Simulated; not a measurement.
Reactions of CH6FNSn, SMILES `[CH3][SnH]([NH2])[F]`.

Gas-phase electronic energies from the program, PBE0-D4/def2-TZVP geometries. CCSD(T)/CBS adds triple-zeta CCSD(T) − MP2 to the extrapolated MP2 energy (def2 sets, frozen cores). This one scheme is used for every species, atoms too. DFT in def2-TZVPP. No spin–orbit coupling; open shells (•) take unrestricted orbitals. Spin–orbit coupling would lower the free atoms: a little for C, F; strongly for Sn. def2 core potentials past Kr. Bonds to Br, Sn are less sure, by a few kJ/mol each and by 10 to 20 or more in all where they break to atoms, as the def2 sets lack core-valence functions. Scalar relativity is left out up to krypton. One conformer a species, not always the lowest.

```tsv
reaction	r2SCAN-D4 (kJ/mol)	ωB97X-V (kJ/mol)	HF/CBS(def2) (kJ/mol)	CCSD(T)/CBS(def2) (kJ/mol)
`[CH3][SnH]([NH2])[F]` + silanol → `[NH2][SnH]([F])[O][SiH3]` + CH₄	-67	-66	-76	-65
`[CH3][SnH]([NH2])[F]` + HCl → `[NH2][SnH]([F])[Cl]` + CH₄	-118	-113	-127	-108
`[CH3][SnH]([NH2])[F]` → `[CH2]` (triplet) + `[NH2][SnH2][F]`	442	473	314	471
`[CH3][SnH]([NH2])[F]` → H–F + `[CH3][Sn][NH2]`	85	98	90	81
`[CH3][SnH]([NH2])[F]` + H₂ → `[NH2][SnH2][F]` + CH₄	-40	-42	-60	-32
`[CH3][SnH]([NH2])[F]` + HBr → `[CH3][SnH]([F])[Br]` + NH₃	-115	-110	-121	-111
`[CH3][SnH]([NH2])[F]` + acetylene → `C#[C][SnH]([CH3])[F]` + NH₃	-17	-16	-19	-18
`[CH3][SnH]([NH2])[F]` + H₂ → `[CH3][SnH2][F]` + NH₃	-16	-18	-34	-11
`[CH3][SnH]([NH2])[F]` → F• + `[CH3][SnH][NH2]`•	492	513	358	522
`[CH3][SnH]([NH2])[F]` → C• + F• + 6 H• + N• + Sn•	3281	3316	2314	3324
```

Largest T1 diagnostic: 0.016, for `[CH3][Sn][NH2]`.

Wall-clock times of runs on species here (2 to 11 atoms): PBE0-D4/def2-TZVPP single point (18 runs), 0.05 to 5.5 s each; PBE0-D4/def2-TZVP vibrational analysis (16 runs), 0.15 s to 2.2 min each. They ran on 2 to 4 threads of various AMD EPYC and Arm Neoverse processors (where recorded). Some hosts were shared, so the times are rough. The program was a development build.
